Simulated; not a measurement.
Values are calculated unless marked as measured or tabulated.
All-electron atom: Cm VII in [Rn] 5f4. Code: a radial shooting solver on a logarithmic mesh with Libxc functionals. Model: Dirac Kohn-Sham, PBE, spin-unpolarised, spherical densities, point nucleus; open shells are shared between the two j in proportion to 2j + 1.

Normalised radial functions P(r) = r R(r) (large component), r in bohr:

r	5d3/2	6s1/2	5f7/2
0.002703	0.0008	0.1352	0.0000
0.003634	0.0016	0.1462	0.0000
0.004886	0.0033	0.1492	0.0000
0.006622	0.0066	0.1377	0.0000
0.008903	0.0132	0.1053	0.0001
0.01197	0.0261	0.0464	0.0003
0.01609	0.0507	-0.0387	0.0009
0.02164	0.0953	-0.1360	0.0026
0.02932	0.1731	-0.2114	0.0073
0.03943	0.2863	-0.2054	0.0189
0.05301	0.4232	-0.0763	0.0459
0.07127	0.5264	0.1463	0.1019
0.09658	0.4793	0.3079	0.2061
0.1299	0.1713	0.1891	0.3540
0.1746	-0.3465	-0.1923	0.5027
0.2347	-0.7351	-0.4308	0.5447
0.3181	-0.5334	-0.0956	0.3451
0.4277	0.2827	0.4982	-0.1090
0.575	1.1134	0.5159	-0.6525
0.7731	1.3067	-0.2500	-1.0070
1.048	0.8649	-0.9947	-1.0041
1.409	0.3530	-0.9907	-0.7292
1.894	0.0839	-0.5193	-0.3861
2.546	0.0102	-0.1457	-0.1394
3.451	0.0005	-0.0183	-0.0288
4.64	0.0000	-0.0009	-0.0030
6.238	0.0000	0.0000	-0.0001

5d3/2: eigenvalue -205.09 eV, 2 radial nodes at r = 0.144, 0.391 bohr, <r> = 0.781 bohr, 90 % of the charge inside 1.13 bohr. 6s1/2: eigenvalue -126.82 eV, 5 radial nodes at r = 0.0142, 0.0591, 0.152, 0.333, 0.713 bohr, <r> = 1.28 bohr, 90 % of the charge inside 1.80 bohr. 5f7/2: eigenvalue -79.480 eV, 1 radial node at r = 0.402 bohr, <r> = 1.08 bohr, 90 % of the charge inside 1.65 bohr.

Run time: the run behind this needed 0.18 s of wall time on one thread (processor not recorded).
